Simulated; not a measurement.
Species: the plutonium ion Pu+. Configuration: [Xe] 4f14 5d10 5f7 6s1 6p6 7s1 (not the ground configuration). All-electron calculation, scalar-relativistic Kohn-Sham, PBE, spin-unpolarised, spherical densities, point nucleus. Program: a radial shooting solver on a logarithmic mesh with Libxc functionals.

Normalised radial functions P(r) = r R(r), r in bohr:

r              5d       6p       7s
0.001382   0.0001   0.0038   0.0295
0.001903   0.0002   0.0064   0.0349
0.002621   0.0004   0.0105   0.0401
0.003609   0.0009   0.0172   0.0442
0.004931   0.0020   0.0275   0.0457
0.00679    0.0045   0.0435   0.0426
0.009351   0.0101   0.0668   0.0319
0.01288    0.0224   0.0977   0.0117
0.01773    0.0479   0.1325  -0.0178
0.02423    0.0955   0.1589  -0.0490
0.03336    0.1806   0.1552  -0.0679
0.04595    0.3068   0.0909  -0.0519
0.06327    0.4452  -0.0433   0.0085
0.08644    0.5003  -0.1859   0.0788
0.119      0.3288  -0.2073   0.0852
0.1639    -0.1326  -0.0014  -0.0190
0.2258    -0.6249   0.2734  -0.1283
0.3109    -0.6161   0.2349  -0.0598
0.4247     0.0881  -0.1802   0.1356
0.5849     0.9827  -0.4661   0.1605
0.8055     1.2630  -0.1158  -0.0990
1.109      0.8582   0.5602  -0.2961
1.515      0.3546   0.8862  -0.1283
2.087      0.0825   0.7065   0.2824
2.874      0.0098   0.3392   0.5733
3.958      0.0005   0.0974   0.5531
5.451      0.0000   0.0148   0.3201
7.446      0.0000   0.0011   0.1099
10.25      0.0000   0.0000   0.0180

5d: eigenvalue -111.80 eV, 2 radial nodes at r = 0.152, 0.412 bohr, <r> = 0.845 bohr, 90 % of the charge inside 1.23 bohr. 6p: eigenvalue -28.828 eV, 4 radial nodes at r = 0.0578, 0.164, 0.377, 0.852 bohr, <r> = 1.77 bohr, 90 % of the charge inside 2.57 bohr. 7s: eigenvalue -9.009 eV, 6 radial nodes at r = 0.0148, 0.0610, 0.157, 0.343, 0.727, 1.69 bohr, <r> = 3.75 bohr, 90 % of the charge inside 5.43 bohr.

Time and hardware: the calculation behind this took 0.28 s of wall time on one thread (processor not recorded).
